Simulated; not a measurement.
Reactions of `Cl[SiH2]S[SiH2]Cl`.

Calculated with an electronic-structure code (gas phase, PBE0-D4/def2-TZVP geometries, no zero-point term in ΔE). CBS: MP2 limit from def2 TZ/QZ plus the TZ coupled-cluster correction, frozen cores. This one scheme is used for every species. For Ge, Se outer-core shells are correlated without core-valence functions, which leaves a few kJ/mol of doubt a bond. Scalar relativity is left out up to krypton. Each species was taken in one conformer, which may not be the lowest.

```json
{"reaction": "`Cl[SiH2]S[SiH2]Cl` + `CCN` → `CCN[SiH2]Cl` + `S[SiH2]Cl`", "HF/CBS(def2) (kJ/mol)": "-16", "CCSD(T)/CBS(def2) (kJ/mol)": "-2"}
{"reaction": "`Cl[SiH2]S[SiH2]Cl` + `CNCS` → `CNC[SiH2]Cl` + `SS[SiH2]Cl`", "HF/CBS(def2) (kJ/mol)": "73", "CCSD(T)/CBS(def2) (kJ/mol)": "70"}
{"reaction": "`Cl[SiH2]S[SiH2]Cl` + `N=C=O` → `O=C=N[SiH2]Cl` + `S[SiH2]Cl`", "HF/CBS(def2) (kJ/mol)": "-58", "CCSD(T)/CBS(def2) (kJ/mol)": "-27"}
{"reaction": "`Cl[SiH2]S[SiH2]Cl` + `Cl[SiH2][O][GeH2][Cl]` → `Cl[SiH2]O[SiH2]Cl` + `Cl[SiH2][S][GeH2][Cl]`", "HF/CBS(def2) (kJ/mol)": "-66", "CCSD(T)/CBS(def2) (kJ/mol)": "-58"}
{"reaction": "`Cl[SiH2]S[SiH2]Cl` + `C[SeH]` → `C[Se][SiH2]Cl` + `S[SiH2]Cl`", "HF/CBS(def2) (kJ/mol)": "-3", "CCSD(T)/CBS(def2) (kJ/mol)": "-1"}
{"reaction": "`Cl[SiH2]S[SiH2]Cl` + `C=C=N` → `C=C=N[SiH2]Cl` + `S[SiH2]Cl`", "HF/CBS(def2) (kJ/mol)": "-27", "CCSD(T)/CBS(def2) (kJ/mol)": "-3"}
{"reaction": "`Cl[SiH2]S[SiH2]Cl` + `C=C[SiH2][GeH3]` → `C=C[SiH2][SiH2]Cl` + `Cl[SiH2][S][GeH3]`", "HF/CBS(def2) (kJ/mol)": "26", "CCSD(T)/CBS(def2) (kJ/mol)": "38"}
{"reaction": "`Cl[SiH2]S[SiH2]Cl` + `BN[SiH2][SiH3]` → `BN([SiH2][SiH3])[SiH2]Cl` + `S[SiH2]Cl`", "HF/CBS(def2) (kJ/mol)": "4", "CCSD(T)/CBS(def2) (kJ/mol)": "10"}
{"reaction": "`Cl[SiH2]S[SiH2]Cl` + `O=C=N[SiH2]Cl` → `Cl[SiH2]S[SiH](Cl)Cl` + `O=C=N[SiH3]`", "HF/CBS(def2) (kJ/mol)": "13", "CCSD(T)/CBS(def2) (kJ/mol)": "7"}
{"reaction": "`Cl[SiH2]S[SiH2]Cl` + `[SiH3]N[SiH3]` → `[SiH3]N[SiH2][SiH2]Cl` + `S[SiH2]Cl`", "HF/CBS(def2) (kJ/mol)": "76", "CCSD(T)/CBS(def2) (kJ/mol)": "72"}
```

Largest T1 diagnostic: 0.018, for `N=C=O`.

Wall-clock times of runs on species here (4 to 15 atoms): PBE0-D4/def2-TZVP relaxation (25 runs), 7.5 s to 1.7 min each on 2 to 4 threads, plus one NVIDIA H100 GPU for 4 of the runs; PBE0-D4/def2-TZVP vibrational analysis (17 runs), 15 s to 4 min each on 2 to 4 threads. They ran on various AMD EPYC, Arm Neoverse and Intel Xeon processors (where recorded). Some hosts and some GPUs were shared, and the program was a development build.
